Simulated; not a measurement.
All-electron atom: Rn12.75+ in [Kr] 4d10 4f14 5s2 5p(up 3, down 2.25) 5d6 (fractional occupations, a model configuration).

Calculated with a radial shooting solver on a logarithmic mesh with Libxc functionals: scalar-relativistic Kohn-Sham, LDA (Slater exchange, Perdew-Wang correlation), spin-polarised, spherical densities, finite nucleus; open shells are filled with parallel spins first (spin-orbit coupling, left out, can overturn this in heavy ions); Fermi nuclear charge, rms radius 5.6915 fm.

Energy parts (eV):
| part | energy |
|---|---|
| total | -639013.96 |
| kinetic | 732186.74 |
| electron-nucleus | -1586278.93 |
| Hartree | 225931.52 |
| exchange-correlation | -10853.29 |

Orbitals (lengths in bohr, moments of r in powers of bohr; r(max) is where P^2 peaks; r(90%) holds 90 % of the orbital's charge):
orbital  occ.  eigenvalue (eV)       <r^4>  r(90%)    r(max)
1s up       1        -98711.76   2.790e-07  0.0277  0.009136
1s down     1        -98711.56   2.790e-07  0.0277  0.009136
2s up       1        -18169.44  0.00003943  0.0986   0.05346
2s down     1        -18168.61  0.00003943  0.0986   0.05346
2p up       3        -15456.11  0.00003377  0.0948   0.04491
2p down     3        -15455.35  0.00003377  0.0948   0.04491
3s up       1        -4629.126    0.001402   0.240    0.1509
3s down     1        -4628.611    0.001402   0.240    0.1509
3p up       3        -3861.475    0.001599   0.248    0.1520
3p down     3        -3860.929    0.001599   0.248    0.1520
3d up       5        -3123.233    0.001227   0.233    0.1238
3d down     5        -3122.537    0.001227   0.233    0.1238
4s up       1        -1275.511     0.02952   0.510    0.3374
4s down     1        -1274.580     0.02949   0.510    0.3374
4p up       3        -1023.611     0.03994   0.551    0.3575
4p down     3        -1022.654     0.03983   0.551    0.3575
4d up       5        -746.3616     0.05160   0.590    0.3617
4d down     5        -745.2501     0.05129   0.589    0.3618
4f up       7        -443.8900     0.06799   0.632    0.3193
4f down     7        -442.6279     0.06686   0.630    0.3192
5s up       1        -420.5139      0.5488    1.06    0.7125
5s down     1        -416.0222      0.5445    1.06    0.7103
5p up       3        -342.9272      0.8433    1.18    0.7856
5p down  2.25        -337.9920      0.8423    1.18    0.7833
5d up       5        -253.5213       1.518    1.37    0.8883
5d down     1        -248.4899       1.542    1.38    0.8869

The highest occupied level is 5d down at -248.49 eV. The spin density at the nucleus is -50.28 e/bohr^3 (1s -5.34, 2s -6.92, 3s 0.16, 4s 3.98, 5s -42.17).

Run time: the calculation behind this took 0.28 s of wall time on one thread (processor not recorded).
